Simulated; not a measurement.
`CS[CH](O)[InH2]` + `[SiH3]NC=S` → `S=C[NH][InH2]` + `CSC(O)[SiH3]`  (redistribution)

Gas-phase electronic energies from the program, PBE0-D4/def2-TZVP geometries. CCSD(T)/CBS adds triple-zeta CCSD(T) − MP2 to the extrapolated MP2 energy (def2 sets, frozen cores). Functionals use def2-TZVPP. B3LYP here is the variant with VWN-RPA as its local correlation; programs differ in this. Elements past krypton have def2 core potentials. For In outer-core shells are correlated without core-valence functions, which leaves a few kJ/mol of doubt a bond. One conformer a species, not always the lowest. Close contacts that the SMILES don't draw, and that count in the energies: In···S 2.82 Å in `CS[CH](O)[InH2]`.

`CS[CH](O)[InH2]`:

Z-matrix (Å, degrees):
```
C
S 1 1.800
H 1 1.090 2 111.1
H 1 1.091 2 110.3 3 -122.2
H 1 1.090 2 107.4 3 118.7
C 2 1.870 1 100.2 3 53.7
In 2 2.816 1 103.8 3 2.0
O 6 1.388 2 111.6 1 142.2
H 6 1.095 2 105.2 1 18.6
H 7 1.722 2 104.4 1 -18.9
H 7 1.712 2 110.7 1 -158.4
H 8 0.965 6 109.4 2 -63.7
```

`[SiH3]NC=S`:

Cartesian coordinates in Å:
```
Si -1.095 0.454 -0.567
N 0.042 -0.271 0.552
C 1.372 -0.405 0.369
S 2.421 -1.080 1.414
H -0.296 0.881 -1.738
H -2.123 -0.542 -0.958
H -1.764 1.612 0.073
H -0.269 -0.645 1.442
H 1.712 -0.004 -0.588
```

`S=C[NH][InH2]`:

```xyz
8

S     0.695   -1.494   -2.437
C     0.644   -0.762   -0.974
N    -0.377   -0.057   -0.469
In   -0.428    0.863    1.384
H     1.506   -0.825   -0.303
H    -1.160   -0.017   -1.113
H     1.023    0.627    2.244
H    -1.902    1.665    1.669
```

`CSC(O)[SiH3]`:

```xyz
13

C     1.006   -0.790    2.008
S     1.293    0.064    0.450
C    -0.343    0.017   -0.256
O    -0.664   -1.312   -0.653
Si   -0.374    1.237   -1.718
H     0.617   -1.790    1.823
H     0.320   -0.227    2.644
H     1.971   -0.869    2.510
H    -1.045    0.365    0.516
H    -1.557   -1.311   -1.012
H    -1.607    0.942   -2.501
H     0.815    1.036   -2.582
H    -0.431    2.638   -1.229
```

(1) Is it downhill or uphill in electronic energy at CCSD(T)/CBS, and by how much? (An estimate is asked.)

(2) What do these levels give: PBE-D4, r2SCAN-D4, PBE0-D4, B3LYP-D4, ωB97X-V, ωB97M-V, r2SCAN, B3LYP, MP2/def2-TZVPP, SCS-MP2/def2-TZVPP, CCSD/def2-TZVPP, CCSD(T)/def2-TZVPP? (Best estimate.)

Largest T1 diagnostic among the species: 0.018.

Answers

(1) The calculation gave: Nearly level: ΔE = +0.6 kcal/mol.

(2) Computed: PBE-D4 0.3, r2SCAN-D4 0.7, PBE0-D4 0.2, B3LYP-D4 0.0, ωB97X-V -0.7, ωB97M-V 0.3, r2SCAN 0.6, B3LYP -0.4, MP2/def2-TZVPP 0.6, SCS-MP2/def2-TZVPP -0.1, CCSD/def2-TZVPP -0.4, CCSD(T)/def2-TZVPP 0.0 kcal/mol.

In def2-TZVPP, CCSD(T) changes the Hartree–Fock value by +2.0 kcal/mol (the triples alone add +0.4 kcal/mol) and MP2 changes it by +2.6 kcal/mol.

Wall times of runs on species here (8 to 13 atoms): PBE-D4/def2-TZVPP single point (4 runs), 2 to 3.4 s each on 2 to 4 threads, plus one NVIDIA H100 GPU for one of the runs; r2SCAN-D4/def2-TZVPP single point (4 runs), 4.3 to 6.5 s each on 2 to 4 threads, plus one NVIDIA H100 GPU for one of the runs; wB97X-V/def2-TZVPP single point (4 runs), 6.5 to 11 s each on 2 to 4 threads, plus one NVIDIA H100 GPU for one of the runs; B97M-V/def2-TZVPP single point (2 runs), 8.1 to 11 s each on 2 to 4 threads; PBE0-D4/def2-TZVP relaxation (4 runs), 26 s to 2.1 min each on 2 to 4 threads, plus one NVIDIA H100 GPU for one of the runs; PBE0-D4/def2-TZVP vibrational analysis (2 runs), 1.7 to 2.5 min each on 2 to 4 threads. They ran on AMD EPYC 7R13 or Arm Neoverse V2 (where recorded). Some hosts and some GPUs were shared, so the times are rough. The program was a development build.
